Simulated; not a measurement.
Xe15+, configuration [Kr] 4d3. Method: Dirac Kohn-Sham, LDA (Slater exchange, VWN5 correlation), spin-unpolarised, spherical densities, point nucleus; open shells are shared between the two j in proportion to 2j + 1; computed with a radial shooting solver on a logarithmic mesh with Libxc functionals.

Spin-orbit splittings of the eigenvalues, e(l+1/2) - e(l-1/2), with zeta = 2 splitting/(2l+1) and mean radii in bohr:

shell  occ.  splitting (eV)  zeta (eV)  <r> j=l-1/2  <r> j=l+1/2
2p        6           324.4      216.2      0.09621       0.1020
3p        6           62.28      41.52       0.2950       0.3065
3d       10           13.27      5.307       0.2765       0.2801
4p        6           14.81      9.876       0.6934       0.7143
4d        3           2.817      1.127       0.7456       0.7518
5p        0           5.109      3.406        1.328        1.357

Cost: the calculation behind this took 0.11 s of wall time on one thread (processor not recorded).
